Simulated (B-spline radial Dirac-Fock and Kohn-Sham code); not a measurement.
## Neutral darmstadtium: differential elastic cross section for electrons at 50 eV

Model: relativistic (Dirac) partial waves in the static field of the Dirac-Fock atom with Furness-McCarthy exchange, without polarisation or absorption potentials. Program: a radial B-spline solver. Below a few hundred eV the neglected polarisation potential matters, most of all at small angles.

```
θ (°)  dσ/dΩ (a₀²/sr)  Sherman function
    0            53.5             0.000
    1            53.4             0.000
    2            53.0             0.000
    3            52.5             0.000
    5            50.8             0.000
    7            48.3             0.000
   10            43.6             0.000
   15            34.2             0.004
   20            24.9             0.014
   25            17.4             0.035
   30            12.1             0.074
   40            6.78             0.195
   50            4.36             0.314
   60            2.37             0.416
   70           0.982             0.348
   80           0.676            -0.424
   90            1.07            -0.627
  100            1.33            -0.546
  110            1.09            -0.505
  120           0.579            -0.509
  130           0.257            -0.382
  140           0.307            -0.013
  150           0.606             0.022
  160           0.933             0.003
  170            1.15            -0.003
  180            1.22             0.000
```

Q: What integrated cross sections go with this distribution?

A: The total elastic cross section is 43.2 a₀², the first transport cross section 14.1 a₀² and the second, weighted with (3/2) sin²θ, 22.1 a₀². The mean deflection is ⟨1 − cos θ⟩ = 0.326, and 12 % of the collisions scatter beyond 90°.

On this grid of angles the cross section has minima near 80°, 130°, from interference among the few low partial waves with large phase shifts.

Phase shifts modulo π (rad) for κ = −1 to −5: -1.277, -1.123, -1.198, 0.857, 0.418.

Values without a named source are computed, but for edge energies of neutral atoms, which are taken from tables.
